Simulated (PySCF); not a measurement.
Mean harmonic wavenumber (cm⁻¹) of eight compounds of closed-shell metals: PBE-D3(BJ) beside B3LYP-D3(BJ), computed with PySCF for isolated molecules in the bases named; differences from unrounded values. The eight are the first of their class met in an unordered collection, after screening for sound electronic states; none was chosen by its value. Each level has its own optimised geometry.

```csv
molecule,basis,B3LYP-D3(BJ),PBE-D3(BJ),difference
"Al(H)2(Me)(MeCN) (C3H8AlN), SMILES N#CC.[CH3][AlH2] (of its parts, which are bonded in the computed structure), neutral, multiplicity 1",def2-SVP,1273,1238,-35
"Zn(F)(NMe2) (C2H6FNZn), SMILES C[N](C)[Zn][F]",def2-SVP,1342,?,?
"C₂H₇AlFN, SMILES [F][Al]([NH2])[CH2]C",def2-SVP,1353,1320,-33
"Mg(F)(NMe2) (C₂H₆FMgN), SMILES C[N](C)[Mg][F]",def2-SVP,1342,1305,-37
"C2H5BeBr, SMILES C[CH2][Be][Br]",def2-SVP,1396,1362,-33
"Ga(H)(SeH)2 (GaH3Se2), SMILES [SeH][GaH][SeH]",def2-SVP,849,?,?
"Zn(SeH)2 (H2Se2Zn), SMILES [SeH][Zn][SeH]",def2-SVP,749,?,?
"Al(F)(Me)(vinyl) (C3H6AlF), SMILES [Al]([CH]=C)([CH3])[F]",def2-SVP,1295,1262,-33
```

Some entries are withheld; supply them. (Estimate from the structure and the level; the computed values follow.)


- Zn(SeH)2 (H2Se2Zn), SMILES [SeH][Zn][SeH], PBE-D3(BJ): 734
- Zn(SeH)2 (H2Se2Zn), SMILES [SeH][Zn][SeH], difference: -14
- Ga(H)(SeH)2 (GaH3Se2), SMILES [SeH][GaH][SeH], PBE-D3(BJ): 828
- Ga(H)(SeH)2 (GaH3Se2), SMILES [SeH][GaH][SeH], difference: -21
- Zn(F)(NMe2) (C2H6FNZn), SMILES C[N](C)[Zn][F], PBE-D3(BJ): 1308
- Zn(F)(NMe2) (C2H6FNZn), SMILES C[N](C)[Zn][F], difference: -34

PBE-D3(BJ) lies below B3LYP-D3(BJ) in 8 and above it in 0 of the eight; the mean signed difference is -30 and the largest -37 cm⁻¹.
